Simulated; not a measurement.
Results of a calculation; reference values are marked as such.
The mean radii <r> (bohr) of the occupied orbitals of an atom or ion are listed with their occupations. Code: a radial shooting solver on a logarithmic mesh with Libxc functionals. Model: scalar-relativistic Kohn-Sham, RPBE, spin-polarised, spherical densities, finite nucleus; Fermi nuclear charge, rms radius of each element as measured or else 0.836 A^(1/3) + 0.57 fm.

| orbital | occ. | <r> |
|---|---|---|
| 1s down | 1 | 0.01200 |
| 1s up | 1 | 0.01200 |
| 2s up | 1 | 0.05032 |
| 2s down | 1 | 0.05032 |
| 2p up | 3 | 0.04811 |
| 2p down | 3 | 0.04811 |
| 3s up | 1 | 0.1301 |
| 3s down | 1 | 0.1301 |
| 3p up | 3 | 0.1364 |
| 3p down | 3 | 0.1364 |
| 3d up | 5 | 0.1247 |
| 3d down | 5 | 0.1246 |
| 4s up | 1 | 0.2794 |
| 4s down | 1 | 0.2794 |
| 4p up | 3 | 0.3047 |
| 4p down | 3 | 0.3047 |
| 4d up | 5 | 0.3149 |
| 4d down | 5 | 0.3148 |
| 4f up | 7 | 0.3046 |
| 4f down | 7 | 0.3046 |
| 5s up | 1 | 0.5671 |
| 5s down | 1 | 0.5668 |
| 5p up | 3 | 0.6436 |
| 5p down | 3 | 0.6431 |
| 5d up | 5 | 0.7435 |
| 5d down | 5 | 0.7430 |
| 6s up | 1 | 1.251 |
| 6s down | 1 | 1.255 |
| 6p up | 3 | 1.604 |
| 6p down | 3 | 1.614 |
| 5f up | 7 | 1.116 |
| 5f down | 5 | 1.132 |
| 7s up | 1 | 3.876 |
| 7s down | 1 | 3.914 |

Name the element and its charge. Open shells, if any, are filled with parallel spins first.

Answer. Z = 100, fermium, charge 0: Fm in [Rn] 5f12 7s2. The 1s radius gives Z: for a bare nucleus <r> = (2 gamma + 1)/(2Z) with gamma = sqrt(1 - (Z/c)^2), 0.01184 bohr for Z = 100, and screening makes it slightly larger (0.01200 here). The occupations add up to 100, and the charge is Z minus that.

The run behind this took 0.41 s on one thread (processor not recorded).
